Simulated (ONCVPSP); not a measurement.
## Pseudopotential generation for helium: ONCV, PBE, scalar-relativistic.

helium (He), optimised norm-conserving Vanderbilt (ONCV), made with ONCVPSP 4.0.1 (PBE, scalar-relativistic). Core none, reference 1s2. Waves: 1s: rc 0.50 bohr, ncon 4, nbas 7, qcut 15.9 1/bohr, 3 projectors, debl 1.9 Ha; p scattering state at 0.04 Ha: rc 0.55 bohr, ncon 4, nbas 7, qcut 13.9 1/bohr, 2 projectors, debl 0.9 Ha. Local part: polynomial inside 0.45 bohr (lpopt 4, dvloc0 0 Ha). Core correction: none.

All-electron outer shells of the reference configuration (PBE, scalar-relativistic, ld1.x):

| shell | level (eV) | outermost node (bohr) | outermost maximum (bohr) |
| --- | --- | --- | --- |
| 1s | -15.76 | – | 0.56 |

Q: Estimate the cutoffs (Ha) at which the residual kinetic energy of the hardest occupied pseudo-wave falls to 1 and 0.1 mHa per electron.

A: 94 Ha and 132 Ha.

Q: What does a ghost test show?

A: No bound ghost flagged; GHOST(+) flagged for s at 51.9 eV.

Q: Tests: 1s1; 1s1.5. Which has the largest error in its energy relative to the reference configuration, and how large is it?

A: 1s1, with -46 meV (all-electron minus pseudo) on +26.96 eV.

Time and hardware: the ONCVPSP run behind this took 3.6 s of wall time on one thread (processor not recorded).
